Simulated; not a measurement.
Ca2+, 18 electrons, occupied as [Ne] 3s1.5 3p6 4f0.5 (fractional occupations, a model configuration).

All-electron calculation, Dirac Kohn-Sham, exchange-only PBE, spin-unpolarised, spherical densities, finite nucleus; open shells are shared between the two j in proportion to 2j + 1; Fermi nuclear charge, rms radius 3.4776 fm. Program: a radial shooting solver on a logarithmic mesh with Libxc functionals.

Energy parts (eV):
total: -18444.724
kinetic: 18608.001
electron-nucleus: -43481.295
Hartree: 7371.119
exchange: -942.549

Orbitals (lengths in bohr, moments of r in powers of bohr):
\begin{tabular}{lrrr}
orbital & occ. & eigenvalue (eV) & <r> \\ \hline
1s1/2 & 2 & -3972.401 & 0.07684 \\
2s1/2 & 2 & -436.4125 & 0.3642 \\
2p1/2 & 2 & -359.3926 & 0.3259 \\
2p3/2 & 4 & -355.6996 & 0.3285 \\
3s1/2 & 1.5 & -67.2576 & 1.138 \\
3p1/2 & 2 & -48.1492 & 1.229 \\
3p3/2 & 4 & -47.7400 & 1.236 \\
3d3/2 & 0 & -20.1119 & 1.612 \\
3d5/2 & 0 & -20.0836 & 1.614 \\
4s1/2 & 0 & -17.1404 & 3.111 \\
4f5/2 & 0.214286 & -5.1545 & 6.568 \\
4f7/2 & 0.285714 & -5.1544 & 6.568 \\
\end{tabular}

The highest occupied level is 4f7/2 at -5.154 eV. The configuration is held as typed, so some empty levels lie below it. The electron density at the nucleus is 6149 e/bohr^3. The density falls to 0.001 e/bohr^3 at r = 3.00 bohr. Summed over all electrons, <r^2> = 38.31 bohr^2, which gives a Langevin (diamagnetic) susceptibility term of -30.3 x 10^-6 cm^3/mol.

The calculation behind this took 0.1 s on one thread (processor not recorded).
